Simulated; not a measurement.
One change: `C=CC(O)F` becomes `C[Se]C(O)F`.

PBE0-D4/def2-TZVP geometries, multiplicity 1. Each molecule was computed in one conformer, which needn't be the lowest.

Scalar relativity is left out up to krypton.

```json
{"property": "LUMO energy (PBE0/def2-TZVPP) / eV", "`C=CC(O)F`": "-0.42"}
{"property": "HOMO energy (PBE0/def2-TZVPP) / eV", "`C=CC(O)F`": "-8.31"}
{"property": "LUMO energy (B3LYP/def2-TZVPP) / eV", "`C=CC(O)F`": "-0.68"}
{"property": "HOMO energy (B3LYP/def2-TZVPP) / eV", "`C=CC(O)F`": "-8.09"}
{"property": "HOMO energy (PBE/def2-TZVPP) / eV", "`C=CC(O)F`": "-7.15"}
{"property": "size of the dipole moment (ωB97M-V/def2-TZVPP) / D", "`C=CC(O)F`": "2.10"}
```

(1) What does the change do to each property? (An estimate is asked.)

Answers

(1) Computed: 
```
                                          property  `C[Se]C(O)F`  shift
                LUMO energy (PBE0/def2-TZVPP) / eV          0.09   0.51
                HOMO energy (PBE0/def2-TZVPP) / eV         -6.43   1.88
               LUMO energy (B3LYP/def2-TZVPP) / eV         -0.19   0.49
               HOMO energy (B3LYP/def2-TZVPP) / eV         -6.22   1.87
                 HOMO energy (PBE/def2-TZVPP) / eV         -5.25   1.90
size of the dipole moment (ωB97M-V/def2-TZVPP) / D          3.06   0.96
```

With PBE0 the HOMO rises by 1.88 eV and the LUMO rises by 0.51 eV, so the gap narrows by about 1.37 eV. PBE moves the HOMO by 1.90 eV and ωB97M-V by 1.95 eV. Dipoles are sizes alone; their direction can turn.

B3LYP here is the variant with VWN-RPA as its local correlation; programs differ in this.

Spin–orbit coupling is left out; it splits and shifts lone-pair levels of the heavy atoms by tenths of an eV.

Positive LUMOs are unbound, so they and the gaps depend on the basis.

Wall times of runs on species here (10 atoms): PBE0-D4/def2-TZVPP single point (2 runs), 1.6 to 6.5 s each; wB97M-V/def2-TZVPP single point (2 runs), 7 to 13 s each; PBE0-D4/def2-TZVP relaxation (2 runs), 18 to 41 s each. They ran on 4 threads of Arm Neoverse V2. The hosts were shared, so the times are rough. The program was a development build.
